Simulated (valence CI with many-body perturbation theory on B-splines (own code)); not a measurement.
Cf³⁵⁺: what the settings do

Computed by relativistic CI+MBPT: three valence electrons over a frozen Dirac-Fock core [Kr] 4d10 4f14, radial functions for each j: 6 s, 6 p, 5 d, 3 f, 1 g, with the one-electron correlation potential Σ1, the two-electron term Σ2, the three-electron term Σ3, Breit, model QED; selected CI, second order for the rest, scaled by the run's own slope (own B-spline code, finite nucleus).

No measured spectrum was set against this ion. As an estimate, large intervals hold to a few tenths of a per cent, small ones and those within an open d or f shell to about a per cent. The list stops below the first excitations out of the core.

The reference run has the lowest level (5s^2 5p1/2) J=1/2 and an ionisation energy of 1302.86 eV. Its largest variational space holds 1880 state functions.

Levels are named by their leading jj configuration (3d3/2^4 stands for four electrons in 3d with j = 3/2), which in mixed levels can hold well under half, so a name can repeat and another be missing. Letters in brackets count levels of one name in rising energy.

Changed runs:
A. natural orbitals for correlation on → off; Breit term on → off
B. shift of the energy in Σ1 (hartree) 0 → 8.022
C. selection threshold (hartree) 2e-08 → 1e-05
D. highest l in the core sums 6 → 1 (bad on purpose)

Excitation energies of the reference run in cm⁻¹, and shifts in cm⁻¹:

```json
{"Level": "(5s 5p1/2^2) J=1/2", "Reference": "646604", "A": "-6315", "B": "+1697", "C": "0", "D": "-718"}
{"Level": "(5s^2 5p3/2) J=3/2", "Reference": "887137", "A": "+9512", "B": "+1176", "C": "-0.1", "D": "-7186"}
{"Level": "(5s 5p1/2 5p3/2) J=3/2 [a]", "Reference": "1457330", "A": "+2949", "B": "+2854", "C": "-0.1", "D": "-13384"}
{"Level": "(5s 5p1/2 5p3/2) J=5/2", "Reference": "1505870", "A": "+3362", "B": "+2846", "C": "-0.3", "D": "-10263"}
{"Level": "(5s 5p1/2 5p3/2) J=3/2 [b]", "Reference": "1567670", "A": "+3489", "B": "+2824", "C": "-0.1", "D": "-4215"}
{"Level": "(5s 5p1/2 5p3/2) J=1/2", "Reference": "1573900", "A": "+3255", "B": "+2850", "C": "-0.2", "D": "+74"}
{"Level": "Ionisation energy (eV)", "Reference": "1302.86", "A": "+2.18", "B": "+0.14", "C": "0", "D": "-3.28"}
```

Time and hardware: 5 timed runs behind this took 16 to 64 s of wall time each (median 63 s), on one thread of Arm Neoverse V2. The hosts were shared with other jobs.
